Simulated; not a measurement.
Seven cases of atomisation energy with Al to Br (electronic energies, kcal/mol); geometries: B3LYP-D3(BJ)/def2-TZVP. The cases were drawn at random from those of this class that have a high level and all functionals, leaving out states under which another spin lies or may lie. Left out are anions, K, Ca, elements past Kr, ionisation of Li, Na and Mg, pi-pi* triplets of linear molecules and other triplets made from a closed-shell parent. Runs that doubt their state, and full CI more than 15 mEh from coupled cluster, are set aside; a case stays where another high level and all functionals remain. AFQMC serves as high level only in triple zeta or larger, with a steady walk, a bar under 0.8 kcal/mol and agreement with other high levels or trials where they ran; where none ran, an unstable determinant or (outside 3d species) a high T1 diagnostic also bars it, so strongly correlated cases are thinned. No case was kept or dropped by the size of a functional's miss. High levels with a bar over 0.5 kcal/mol are left out too, and the seventh case lies inside the range of the six. Affinities count positive where energy is released, gaps as the second state minus the first. PBE0 is by the program in def2-TZVPD. High levels: P = CCSD(T)/CBS(cc-pV(T+d)Z,cc-pV(Q+d)Z) + [CCSDT(Q) - CCSD(T)]/cc-pV(D+d)Z + core + X2C; Q = CCSD(T)/CBS(cc-pVTZ,cc-pVQZ) + [CCSDT(Q) - CCSD(T)]/cc-pVTZ + [CCSDTQ - CCSDT(Q)]/cc-pVDZ; R = CCSD(T)/CBS(def2-TZVPP,def2-QZVPP) + [CCSDT(Q) - CCSD(T)]/def2-SVP; S = CCSD(T)/CBS(def2-TZVPP,def2-QZVPP) + [CCSDT(Q) - CCSD(T)]/def2-TZVPP; T = CCSD(T)/CBS(def2-TZVPP,def2-QZVPP) + [CCSDT(Q) - CCSD(T)]/def2-TZVPP + [CCSDTQ - CCSDT(Q)]/def2-SVP. Open shells are spin-unrestricted; no spin-orbit coupling. Correlated methods leave the cores frozen (noble-gas shells, and filled d and f shells in the p block). Rows without X2C or -DK are non-relativistic. CBS(X,Y): correlation extrapolated as X^-3, Hartree-Fock from the larger set. A bracket is a step between two methods taken in the basis named. PBE0 is non-relativistic, so its differences from P hold scalar relativity, while those from Q, R, S and T, non-relativistic too, don't. 'core' is core correlation in cc-pwCVTZ (1s frozen past Ne), 'X2C' scalar relativity in cc-pVTZ-DK, both at CCSD(T). For partners of very few electrons the exact lower level stands in for a higher one. The UHF reference of C2H5Si (C=[C][SiH3], doublet) is spin-contaminated (<S^2> up to 0.19 over the pure value in the sets run).

| case | PBE0 | level | high level |
|---|---|---|---|
| C2H5Si (SMILES C=[C][SiH3], doublet) | 663.3 | P | 665.0 |
| H2GeOCl (SMILES [O][GeH2][Cl], doublet) | 303.9 | R | 309.9 |
| BSiH3F (SMILES [SiH3][B]F, doublet) | 441.7 | P | 443.3 |
| GeH2Cl (SMILES [GeH2][Cl], doublet) | 215.3 | T | 218.3 |
| BSiH3F (SMILES FB[SiH2], doublet) | 458.7 | P | 459.6 |
| GaGeH5 (SMILES [GaH2][GeH3]) | 380.1 | Q | 387.4 |
| GeH4S (SMILES [SH][GeH3]) | 368.4 | S | withheld |

Q: Fit a straight line from PBE0 to the high level over the first six rows by least squares, predict the seventh, and compare with the calculation.

A: Means: PBE0 410.50, high level 413.92. Sxx = 117595, Sxy = 116671, slope 0.9921, intercept +6.66 kcal/mol; residual standard deviation 2.6 kcal/mol. Seventh row: 0.9921·(368.4) +6.66 = 372.1 kcal/mol. The calculation gave 376.1 kcal/mol: the line differs from it by -4.0, PBE0 itself by -7.7.
